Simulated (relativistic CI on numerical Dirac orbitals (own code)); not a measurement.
Radial Dirac CI calculation of Md VII.

Command:

```sh
python run_levels.py task.json out
```

Input:

```
atom Md  Z=101  charge=6  electrons=95
nucleus A=258  rms_radius_fm=5.8921
hamiltonian dirac-coulomb  breit=on  qed=on  c_scale=1
orbitals kli  potential=per-configuration
slater_scale 1
correlation none
mixing on
grid step=0.0125 r_max=37.1
scf mixing=0.7 start=green max_iterations=150 tolerance=2e-08 node_fill=0.05
configurations
  [Rn] 5f9
  [Xe] 4f14 5d10 5f11 6p6
  [Xe] 4f14 5d10 5f10 6s 6p6
end
```

Output:

```
SCF 1: [Rn] 5f9
 iter      energy (Ha)   residual   last orbital (Ha)
    1    -35653.435511   4.66e+00     -7.15171
    2    -35768.696204   2.10e+00     -3.54376
    3    -35784.505280   2.90e-01     -4.13701
    4    -35784.875536   8.11e-02     -3.94660
    5    -35784.894774   9.07e-03     -3.86520
    6    -35784.896948   1.91e-03     -3.87125
    7    -35784.897593   3.63e-04     -3.87339
    8    -35784.897489   4.26e-05     -3.87316
    9    -35784.897498   4.92e-06     -3.87319
   10    -35784.897499   8.00e-08     -3.87319
   11    -35784.897499   7.66e-09     -3.87319
SCF 2: [Xe] 4f14 5d10 5f11 6p6
 iter      energy (Ha)   residual   last orbital (Ha)
    1    -35641.603810   4.81e+00     -7.15171
    2    -35758.492408   2.45e+00     -3.42781
    3    -35779.879362   3.74e-01     -4.15478
    4    -35780.398706   1.70e-01     -3.97411
    5    -35780.511398   1.44e-02     -3.81736
    6    -35780.514308   5.74e-03     -3.82384
    7    -35780.516323   1.38e-03     -3.82856
    8    -35780.516090   3.52e-04     -3.82784
    9    -35780.516019   2.27e-05     -3.82762
   10    -35780.516013   9.78e-06     -3.82760
   11    -35780.516015   2.75e-06     -3.82761
   12    -35780.516015   2.33e-07     -3.82761
   13    -35780.516015   4.43e-08     -3.82761
   14    -35780.516015   1.10e-08     -3.82761
SCF 3: [Xe] 4f14 5d10 5f10 6s 6p6
 iter      energy (Ha)   residual   last orbital (Ha)
    1    -35647.598694   4.74e+00     -7.15171
    2    -35763.850118   2.27e+00     -3.48404
    3    -35782.229845   3.30e-01     -4.14195
    4    -35782.673114   1.22e-01     -3.95728
    5    -35782.727281   1.17e-02     -3.84006
    6    -35782.729717   3.95e-03     -3.84620
    7    -35782.730986   5.57e-04     -3.84977
    8    -35782.730847   2.83e-05     -3.84939
    9    -35782.730852   9.82e-06     -3.84941
   10    -35782.730854   3.02e-07     -3.84942
   11    -35782.730854   1.77e-08     -3.84942
orbital energies (Ha): 5p3/2 -13.4748  5d3/2 -9.1394  5d5/2 -8.5748  6p1/2 -4.6158  6p3/2 -3.8732  5f5/2 -3.7144  5f7/2 -3.6193  6s -5.5814
configuration averages (Ha): Dirac-Coulomb, Breit, QED
  5f9 6s2                     -35784.897499   53.208233   38.145344
  5f11                        -35780.516015   53.183715   38.124553
  5f10 6s                     -35782.730854   53.195815   38.134840
levels: no., configuration, term, J, E (cm-1), weight
   1 5f9 6s2                6H*  15/2             0.0  0.68
   2 5f9 6s2                4F*  9/2          10817.8  0.41
   3 5f9 6s2                6F*  11/2         11180.7  0.39
   4 5f9 6s2                6H*  13/2         12538.2  0.82
   5 5f9 6s2                6H*  11/2         18448.9  0.40
   6 5f9 6s2                4D*  3/2          19417.4  0.32
   7 5f9 6s2                6H*  9/2          20527.0  0.46
   8 5f9 6s2                6F*  7/2          21512.8  0.56
   9 5f9 6s2                6H*  7/2          22898.7  0.47
  10 5f9 6s2                2K*  15/2         23277.6  0.25
  11 5f9 6s2                6H*  5/2          24332.5  0.29
  12 5f9 6s2                6F*  5/2          26235.4  0.45
  13 5f9 6s2                6F*  1/2          26791.9  0.52
  14 5f9 6s2                4K*  17/2         30390.3  0.47
lowest total energy -35693.901173 Ha
end: converged
```

Against the reference input this run has: SCF mixing 0.7. The reference run ends at -35693.901173 Ha with Breit and QED terms. The change (SCF mixing 0.7) leaves the energy and the levels as they were.
